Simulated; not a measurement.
Md+, 100 electrons, occupied as [Xe] 4f14 5d10 5f13 6s1 6p6 7s2 (not the ground configuration). Calculated with a radial shooting solver on a logarithmic mesh with Libxc functionals: scalar-relativistic Kohn-Sham, PBE, spin-polarised, spherical densities, finite nucleus; open shells are filled with parallel spins first (spin-orbit coupling, left out, can overturn this in heavy ions); Fermi nuclear charge, rms radius 5.89 fm (estimated from 0.836 A^(1/3) + 0.57 fm). Some entries of the table are withheld. Estimate them.

| orbital | occ. | eigenvalue (hartree) | <r^2> (bohr^2) | <r> (bohr) |
|---|---|---|---|---|
| 1s up | 1 | -5373.599 | 0.0001988 | 0.01181 |
| 1s down | 1 | -5373.595 | 0.0001988 | 0.01181 |
| 2s up | 1 | -1043.036 | 0.002931 | 0.04950 |
| 2s down | 1 | -1043.033 | 0.002931 | 0.04950 |
| 2p up | 3 | -834.5781 | 0.002774 | 0.04751 |
| 2p down | 3 | -834.5760 | 0.002774 | 0.04751 |
| 3s up | 1 | -271.2410 | 0.01883 | 0.1281 |
| 3s down | 1 | -271.2335 | 0.01883 | 0.1281 |
| 3p up | 3 | -214.5737 | 0.02105 | 0.1346 |
| 3p down | 3 | -214.5658 | 0.02105 | 0.1346 |
| 3d up | 5 | -172.3155 | 0.01770 | 0.1231 |
| 3d down | 5 | -172.3089 | 0.01770 | 0.1231 |
| 4s up | 1 | -72.97454 | 0.08519 | 0.2748 |
| 4s down | 1 | -72.96804 | 0.08519 | 0.2748 |
| 4p up | 3 | -54.53726 | 0.1023 | 0.3003 |
| 4p down | 3 | -54.53103 | 0.1023 | 0.3003 |
| 4d up | 5 | -38.43264 | 0.1105 | 0.3102 |
| 4d down | 5 | -38.42568 | 0.1105 | 0.3102 |
| 4f up | 7 | -22.25021 | 0.1041 | 0.2995 |
| 4f down | 7 | -22.24136 | 0.1040 | 0.2995 |
| 5s up | 1 | -17.15006 | 0.3459 | 0.5563 |
| 5s down | 1 | -17.12844 | 0.3456 | 0.5561 |
| 5p up | 3 | -11.22505 | 0.4488 | 0.6324 |
| 5p down | 3 | -11.19853 | 0.4481 | 0.6319 |
| 5d up | 5 | -5.69189 | 0.6045 | 0.7296 |
| 5d down | 5 | -5.65810 | 0.6028 | 0.7286 |
| 6s up | 1 | (1) | 1.658 | 1.218 |
| 6s down | 0 | (2) | 1.668 | 1.222 |
| 6p up | 3 | -1.36659 | 2.679 | 1.542 |
| 6p down | 3 | -1.33007 | 2.724 | 1.554 |
| 5f up | 7 | (3) | 1.343 | 1.049 |
| 5f down | 6 | (4) | 1.362 | 1.054 |
| 7s up | 1 | -0.41339 | 11.82 | (5) |
| 7s down | 1 | -0.40948 | 11.98 | (6) |

Answer. 
(1) 6s up eigenvalue (hartree): -2.74447
(2) 6s down eigenvalue (hartree): -2.69490
(3) 5f up eigenvalue (hartree): -0.67702
(4) 5f down eigenvalue (hartree): -0.63523
(5) 7s up <r> (bohr): 3.246
(6) 7s down <r> (bohr): 3.268

The run behind this took 0.37 s of wall time on one thread (processor not recorded).
